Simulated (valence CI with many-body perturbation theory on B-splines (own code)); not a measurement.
# Og XCVIII: magnetic and hyperfine properties of the levels

Method: relativistic CI+MBPT: three valence electrons over a frozen Dirac-Fock core [Ar], a basis of 7 s, 7 p, 8 d, 6 f, 4 g, 1 h functions for each j, with the one-electron correlation potential Σ1 (screened to all orders), the two-electron term Σ2, the three-electron term Σ3, Breit, model QED; selected single and double excitations, second order for the rest, scaled by the run's own slope (own B-spline code, finite nucleus).

No measured spectrum was set against this ion. As an estimate, large intervals hold to a few tenths of a per cent, small ones and those within an open d or f shell to about a per cent. Excitations out of the core, of the other parity, are not computed and may begin above about 441 eV (a cautious bound); beyond it only levels of the ground parity were kept, without lifetimes. Only levels of the ground parity were solved; by the run's estimate the other parity begins above the list, which can be wrong where configurations are misplaced. The start configuration was taken from a lighter ion of the sequence.

A/g_I is the dipole constant over the nuclear g factor μ/I (μ in nuclear magnetons, uniformly magnetised nucleus), B/Q the quadrupole constant per barn. Both hold the static response of the core; the bare values leave it out. Large factors of s and p1/2 electrons are usually good to 5 to 10 %; those of open d and f shells near neutrality can be off by tens of per cent, and small factors of p3/2, d and f electrons come from cancelling terms and can be off by a factor of two or in sign, in half-filled shells by more. B is blank for J = 1/2, where it vanishes, and for nearly pure S terms. Energies count from the lowest level.

Levels are named by their leading jj configuration (3d3/2^4 stands for four electrons in 3d with j = 3/2), which in mixed levels can hold well under half, so a name can repeat and another be missing. Letters in brackets count levels of one name in rising energy.

| Level | E (Ry) | g | A/g_I (MHz) | A/g_I bare | B/Q (MHz/b) | B/Q bare |
| --- | --- | --- | --- | --- | --- | --- |
| (3d3/2^3) J=3/2 | 0.000 | 0.750 | 603000 | 607000 | -491000 | -490000 |
| (3d3/2^2 3d5/2) J=5/2 [a] | 46.467 | 1.040 | 324000 | 330000 | -282000 | -283000 |
| (3d3/2^2 3d5/2) J=3/2 | 47.264 | 1.116 | 255000 | 262000 | -43000 | -42400 |
| (3d3/2^2 3d5/2) J=9/2 | 47.316 | 0.990 | 379000 | 385000 | 451000 | 444000 |
| (3d3/2^2 3d5/2) J=7/2 | 47.624 | 1.000 | 366000 | 373000 | 202000 | 199000 |
| (3d3/2^2 3d5/2) J=1/2 | 47.942 | 1.722 | -333000 | -322000 |  |  |
| (3d3/2^2 3d5/2) J=5/2 [b] | 51.416 | 1.158 | 216000 | 223000 | 776000 | 769000 |

The run behind this needed 11 s on one thread of Intel Xeon at 2.3 GHz. The host was shared with other jobs, which can slow a run.
